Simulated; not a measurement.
# Ligand exchange: Sc(CH3)2(NH2) + CH5NO → Sc(CH3)(NH2)2 + C2H6O

Species: Sc(CH3)2(NH2), singlet; CH5NO `CON`, singlet; Sc(CH3)(NH2)2, singlet; C2H6O `COC`, singlet. The partners trade CH3 for NH2: Sc–CH3 and O–NH2 bonds give way to Sc–NH2 and O–CH3.

Shapes, held fixed at every level: PBE0-D4/def2-TZVP. Flexible molecules stand in one conformer, not always the lowest. Programs: an electronic-structure code. Electronic energies: no zero-point or thermal term.

```json
{"level": "HF/def2-TZVPP", "kind": "Hartree–Fock", "ΔE (kJ/mol)": "-269.4", "less CCSD(T)/def2-TZVPP": "-9.0", "core time (sum over the molecules)": "–"}
{"level": "BHLYP-D4/def2-TZVPP", "kind": "global hybrid", "ΔE (kJ/mol)": "-264.7", "less CCSD(T)/def2-TZVPP": "-4.3", "core time (sum over the molecules)": "37 s"}
{"level": "r2SCAN0-D4/def2-TZVPP", "kind": "global hybrid", "ΔE (kJ/mol)": "-259.4", "less CCSD(T)/def2-TZVPP": "+1.0", "core time (sum over the molecules)": "61 s"}
{"level": "wB97X-V/def2-TZVPP", "kind": "range-separated hybrid", "ΔE (kJ/mol)": "-252.8", "less CCSD(T)/def2-TZVPP": "+7.6", "core time (sum over the molecules)": "97 s"}
{"level": "B2PLYP/def2-TZVPP", "kind": "double hybrid", "ΔE (kJ/mol)": "-263.0", "less CCSD(T)/def2-TZVPP": "-2.6", "core time (sum over the molecules)": "73 s"}
{"level": "CCSD(T)/def2-SVP", "kind": "coupled cluster or CI", "ΔE (kJ/mol)": "-255.4", "less CCSD(T)/def2-TZVPP": "+5.0", "core time (sum over the molecules)": "65 s"}
{"level": "CCSD/def2-SVP", "kind": "coupled cluster or CI", "ΔE (kJ/mol)": "-256.6", "less CCSD(T)/def2-TZVPP": "+3.8", "core time (sum over the molecules)": "–"}
{"level": "CCSD(T)/def2-TZVPP", "kind": "coupled cluster or CI", "ΔE (kJ/mol)": "-260.4", "less CCSD(T)/def2-TZVPP": "0.0", "core time (sum over the molecules)": "28 min"}
```

The highest level, CCSD(T)/def2-TZVPP, gives ΔE = -260.4 kJ/mol; the levels span -269.4 to -252.8. The column of differences is taken from that level and isn't an error. No measured value is set beside it here. Correlated rows may include outer-core shells of Sc, which these sets cover unevenly. Core time is wall time times threads, on shared x86 and Arm servers, and rough.

Run times: 26 timed runs behind this (inputs of 8 to 12 atoms) took 0.8 s to 4.2 min of wall time each (median 5 s), on 2 to 4 threads of various AMD EPYC and Arm Neoverse processors, plus one NVIDIA H100 GPU for one of the runs. Among them: BHLYP-D4/def2-TZVPP single point (4 runs), 1.1 to 4 s each on 2 to 4 threads; CCSD(T)/def2-TZVPP single point (4 runs), 3.1 s to 4.2 min each on 2 to 4 threads, plus one NVIDIA H100 GPU for one of the runs. Launch command of the longest: `dft run in.yaml --threads 4 --pin off --events-out ev --progress --plain --max-ram 10444MiB`. Each time covers all that its run computed. The hosts and some GPUs were shared, so the times are rough. The program was a development build.
